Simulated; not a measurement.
Problem. The fermium ion Fm2+, 98 electrons, occupied as [Rn] 5f11 6f1 (not the ground configuration). Calculated with a radial shooting solver on a logarithmic mesh with Libxc functionals: Dirac Kohn-Sham, PBE, spin-unpolarised, spherical densities, finite nucleus; open shells are shared between the two j in proportion to 2j + 1; Fermi nuclear charge, rms radius 5.89 fm (estimated from 0.836 A^(1/3) + 0.57 fm).

Spin-orbit splittings of the eigenvalues, e(l+1/2) - e(l-1/2), with zeta = 2 splitting/(2l+1) and mean radii in bohr:

shell  occ.  splitting (eV)  zeta (eV)  <r> j=l-1/2  <r> j=l+1/2
2p        6            5846       3897      0.03950      0.05089
3p        6            1376      917.4       0.1208       0.1412
3d       10           264.4      105.8       0.1211       0.1270
4p        6           373.6      249.0       0.2760       0.3147
4d       10           66.33      26.53       0.3084       0.3195
4f       14           18.42      5.264       0.3022       0.3075
5p        6           96.77      64.51       0.5841       0.6654
5d       10           14.35      5.738       0.7269       0.7545
5f       11           2.084     0.5956        1.049        1.081
6p        6               ?          ?        1.373        1.622
6f        1         0.02912   0.008320        5.791        5.833

Estimate the 6p splitting.

Solution. 15.66 eV (zeta = 10.44 eV).

The run behind this took 0.24 s of wall time on one thread (processor not recorded).
